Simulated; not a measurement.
CH9GeNSi can be A, `C[N]([SiH3])[GeH3]`, or B, `[CH3][GeH2][SiH2]N`.

Gas-phase electronic energies from the program, PBE0-D4/def2-TZVP geometries. CCSD(T)/CBS adds triple-zeta CCSD(T) − MP2 to the extrapolated MP2 energy (def2 sets, frozen cores). DFT in def2-TZVPP. B3LYP here is the variant with VWN-RPA as its local correlation; programs differ in this. For Ge outer-core shells are correlated without core-valence functions, which leaves a few kJ/mol of doubt a bond. Scalar relativity is left out up to krypton. One conformer a species, not always the lowest.

Which isomer does CCSD(T)/CBS put lower? Give the gap. (Estimate.)

Computed: B, by 70.6 kJ/mol.

Give E(B) − E(A) in kJ/mol with B3LYP, r2SCAN-D4, CCSD(T)/def2-SVP, B2PLYP, B3LYP-D4, BLYP-D4, ωB97M-V. (An estimate is asked.)

Computed: B3LYP -74.5, r2SCAN-D4 -78.0, CCSD(T)/def2-SVP -36.4, B2PLYP -69.0, B3LYP-D4 -68.7, BLYP-D4 -69.2, ωB97M-V -69.0. None reverses the order clearly.

Does the order hold for the free energy at 298.15 K (harmonic terms from PBE0-D4)? (Estimate.)

The program gave: Yes: G(B) − G(A) = -65.9 kJ/mol, for one conformer each. Modes under 60 cm⁻¹, often nearly free rotors, make the harmonic entropy too high.

Largest T1 diagnostic: 0.011.

Leaving LDA and LC-ωPBE aside and taking each functional with its dispersion term where it has one, the values, not all of them listed here, spread over 19.0 kJ/mol, from PBE-D4 to BHLYP-D4. LDA lies +9.9 kJ/mol from PBE without D4. From BLYP to BHLYP (50 % exact exchange), in def2-TZVPP and without D4, E(B) − E(A) moves by +11.0 kJ/mol.

Wall times of runs on species here (13 atoms): BLYP-D4/def2-TZVPP single point (2 runs), 2.3 to 10 s each; BHLYP-D4/def2-TZVPP single point (2 runs), 4.2 to 18 s each; B97M-V/def2-TZVPP single point (2 runs), 9 to 23 s each; PBE0-D4/def2-TZVP vibrational analysis (2 runs), 3.4 to 9.5 min each. They ran on 4 threads of AMD EPYC or Intel Xeon Platinum 8259CL. The hosts were shared, so the times are rough. The program was a development build.
